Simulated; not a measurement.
**Redistribution: GaH(CH3)(NH2) + C2H9GaN2 → Ga(CH3)(NH2)2 + C2H8GaN**

Species: GaH(CH3)(NH2), singlet; C2H9GaN2 `C[CH2][Ga]([NH2])[NH2]`, singlet; Ga(CH3)(NH2)2, singlet; C2H8GaN `C[CH2][GaH][NH2]`, singlet. The partners trade H for NH2; both sit on Ga, so the bond types are kept.

Shapes, held fixed at every level: PBE0-D4/def2-TZVP. Flexible molecules stand in one conformer, not always the lowest. Programs: an electronic-structure code. Electronic energies: no zero-point or thermal term.

| level | kind | ΔE (kJ/mol) |
| --- | --- | --- |
| HF/def2-TZVPP | Hartree–Fock | -0.4 |
| BHLYP-D4/def2-TZVPP | global hybrid | -0.7 |
| PBE0-D4/def2-TZVPP | global hybrid | -0.8 |
| r2SCAN0-D4/def2-TZVPP | global hybrid | -0.9 |
| wB97M-V/def2-TZVPP | range-separated hybrid | -0.9 |
| MP2/def2-SVP | perturbation theory | -0.2 |
| CCSD/def2-SVP | coupled cluster or CI | -0.1 |
| MP2/def2-TZVPP | perturbation theory | -0.6 |

MP2/def2-TZVPP gives ΔE = -0.6 kJ/mol; the levels span -0.9 to -0.1. That is about zero within the method's error. The median of the levels is -0.7. No measured value is set beside it here. Relativity is left out for Ga. Outer-core shells of Ga are correlated, in sets that cover them unevenly.

Run times: 27 timed runs behind this (inputs of 9 to 14 atoms) took 2 s to 4.9 min of wall time each (median 6 s), on 2 to 4 threads of Arm Neoverse V1 or Arm Neoverse V2 (where recorded). Some hosts were shared, so the times are rough. The program was a development build.
